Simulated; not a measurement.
Results of a calculation; reference values are marked as such.
No64+, configuration [Kr] 4d2.

Level of theory: non-relativistic Kohn-Sham, LB94 model potential, spin-polarised, spherical densities, point nucleus; open shells are filled with parallel spins first (spin-orbit coupling, left out, can overturn this in heavy ions); relativity is left out, which matters for an element this heavy (a radial shooting solver on a logarithmic mesh with Libxc functionals).

Energy parts (eV):
part                   energy
kinetic             799308.29
electron-nucleus  -1726677.08
Hartree             138366.55
(The LB94 potential has no energy functional, so no total or exchange-correlation energy is given.)

Orbitals (lengths in bohr, moments of r in powers of bohr; r(max) is where P^2 peaks; r(90%) holds 90 % of the orbital's charge):
1s down: occ. 1; eigenvalue (eV) -128587.2; r(90%) 0.0263; r(max) 0.009840; <r> 0.01481; <r^4> 2.154e-07
1s up: occ. 1; eigenvalue (eV) -128587.0; r(90%) 0.0263; r(max) 0.009840; <r> 0.01481; <r^4> 2.154e-07
2s up: occ. 1; eigenvalue (eV) -25951.51; r(90%) 0.0942; r(max) 0.05303; <r> 0.06163; <r^4> 0.00003288
2s down: occ. 1; eigenvalue (eV) -25949.55; r(90%) 0.0942; r(max) 0.05303; <r> 0.06162; <r^4> 0.00003287
2p up: occ. 3; eigenvalue (eV) -25326.53; r(90%) 0.0835; r(max) 0.04098; <r> 0.05189; <r^4> 0.00002023
2p down: occ. 3; eigenvalue (eV) -25325.50; r(90%) 0.0835; r(max) 0.04098; <r> 0.05189; <r^4> 0.00002022
3s down: occ. 1; eigenvalue (eV) -9438.570; r(90%) 0.217; r(max) 0.1412; <r> 0.1497; <r^4> 0.0009431
3s up: occ. 1; eigenvalue (eV) -9437.924; r(90%) 0.217; r(max) 0.1412; <r> 0.1496; <r^4> 0.0009434
3p up: occ. 3; eigenvalue (eV) -9137.114; r(90%) 0.209; r(max) 0.1319; <r> 0.1413; <r^4> 0.0008032
3p down: occ. 3; eigenvalue (eV) -9137.025; r(90%) 0.209; r(max) 0.1320; <r> 0.1414; <r^4> 0.0008032
3d up: occ. 5; eigenvalue (eV) -8585.677; r(90%) 0.186; r(max) 0.1021; <r> 0.1218; <r^4> 0.0004928
3d down: occ. 5; eigenvalue (eV) -8583.727; r(90%) 0.186; r(max) 0.1021; <r> 0.1218; <r^4> 0.0004932
4s up: occ. 1; eigenvalue (eV) -4699.049; r(90%) 0.405; r(max) 0.2872; <r> 0.2883; <r^4> 0.01190
4s down: occ. 1; eigenvalue (eV) -4692.229; r(90%) 0.405; r(max) 0.2871; <r> 0.2882; <r^4> 0.01190
4p up: occ. 3; eigenvalue (eV) -4558.956; r(90%) 0.402; r(max) 0.2812; <r> 0.2828; <r^4> 0.01136
4p down: occ. 3; eigenvalue (eV) -4552.344; r(90%) 0.402; r(max) 0.2811; <r> 0.2827; <r^4> 0.01136
4d up: occ. 2; eigenvalue (eV) -4312.242; r(90%) 0.389; r(max) 0.2634; <r> 0.2684; <r^4> 0.009788
4d down: occ. 0; eigenvalue (eV) -4306.678; r(90%) 0.389; r(max) 0.2631; <r> 0.2682; <r^4> 0.009772

The highest occupied level is 4d up at -4312.2 eV. Summed over all electrons, <r^2> = 1.282 bohr^2, which gives a Langevin (diamagnetic) susceptibility term of -1.02 x 10^-6 cm^3/mol. The density falls to 0.001 e/bohr^3 at r = 0.76 bohr. The spin density at the nucleus is -2.653 e/bohr^3 (1s 0.803, 2s -7.779, 3s 7.837, 4s -3.514). The electron density at the nucleus is 7.696e+05 e/bohr^3. Spin moment in Bohr magnetons: 2.

Time and hardware: the run behind this needed 0.14 s (wall time) on one thread (processor not recorded).
